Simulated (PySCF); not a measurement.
C₆H₁₂BCl.
Numbering: `[Cl:1][CH2:2][C@H:3]1[BH:4][CH2:5][CH2:6][CH2:7][CH2:8]1` (hydrogens: H9, H10 on C2; H11 on C3; H12 on B4; H13, H14 on C5; H15, H16 on C6; H17, H18 on C7; H19, H20 on C8)

Geometry (PBE0-D3(BJ)/def2-SVP, Å), atoms numbered from 1 in this order:
```
atom  x, y, z in Å
Cl1    3.4211    0.1262    1.1561
C2     2.3689    0.0645   -0.3045
C3     0.9154    0.3477    0.0008
B4     0.0342    0.6566   -1.2617
C5    -1.5170    0.4918   -1.1715
C6    -2.0109   -0.4728   -0.0914
C7    -1.2115   -0.3515    1.2019
C8     0.2745   -0.6216    0.9967
H9     2.5015   -0.9414   -0.7292
H10    2.7805    0.7954   -1.0129
H11    0.8768    1.3714    0.4509
H12    0.5458    1.1479   -2.2485
H13   -1.9728    0.2942   -2.1559
H14   -1.8465    1.5286   -0.9329
H15   -3.0843   -0.3212    0.1095
H16   -1.9201   -1.5086   -0.4647
H17   -1.6122   -1.0463    1.9574
H18   -1.3432    0.6630    1.6229
H19    0.4062   -1.6539    0.6219
H20    0.8131   -0.5797    1.9566
```

Computed with TDDFT PBE0/def2-SVPD, vertical, gas phase, core orbitals frozen in the response in PySCF 2.14.0, density-fitted response routines.

Ground-to-excited transition dipoles (e·a0, same axes as the geometry; the sign carries no meaning), for the states with f of 0.002 or more among the lowest 10:

```json
{"state": "S5", "E (eV)": "6.946", "μx": "0.158", "μy": "0.064", "μz": "-0.118"}
{"state": "S6", "E (eV)": "7.263", "μx": "0.321", "μy": "-0.065", "μz": "0.181"}
{"state": "S7", "E (eV)": "7.430", "μx": "-0.277", "μy": "0.147", "μz": "-0.119"}
{"state": "S8", "E (eV)": "7.446", "μx": "0.098", "μy": "0.039", "μz": "-0.090"}
{"state": "S9", "E (eV)": "7.537", "μx": "0.130", "μy": "-0.064", "μz": "0.062"}
{"state": "S10", "E (eV)": "7.563", "μx": "0.283", "μy": "0.038", "μz": "-0.038"}
```

Question: What oscillator strength does each state have?

Answer: f = (2/3) ΔE |μ|² with ΔE in hartree (27.2114 eV).

```csv
state,|μ|² (au),|μ| (D),f
S5,0.043,0.53,0.007
S6,0.140,0.95,0.025
S7,0.113,0.85,0.021
S8,0.019,0.35,0.004
S9,0.025,0.40,0.005
S10,0.083,0.73,0.015
```

Question: What angle do the transition dipoles of S6 and S10 make?

Answer: |cos θ| = |μa·μb| / (|μa| |μb|) = 0.75, so θ ≈ 41° (taken between 0 and 90°, since the signs are arbitrary).

Question: How is the summed strength of these states shared among x, y and z?

Answer: (2/3) Σ ΔE μα² gives 0.056 for x, 0.007 for y and 0.013 for z, 0.076 in all.

Question: What peak molar absorption coefficient would the strongest computed level give as a lone Gaussian band 0.3 eV wide at half height?

Answer: ε(max) = 2.175×10⁸ f / FWHM, with the width in cm⁻¹. S6: 2.175×10⁸ × 0.0249 / 2420 ≈ 2200 L mol⁻¹ cm⁻¹.

All these states lie below the vertical ionisation energy of 9.79 eV (ΔSCF).

One conformer stands for the species.

Timing: the TDDFT PBE0/def2-SVPD run behind this (20 atoms in its input) took 13 min of wall time on one thread of Arm Neoverse N1, with a peak memory of 1.1 GiB. The host was shared, so the time is rough.
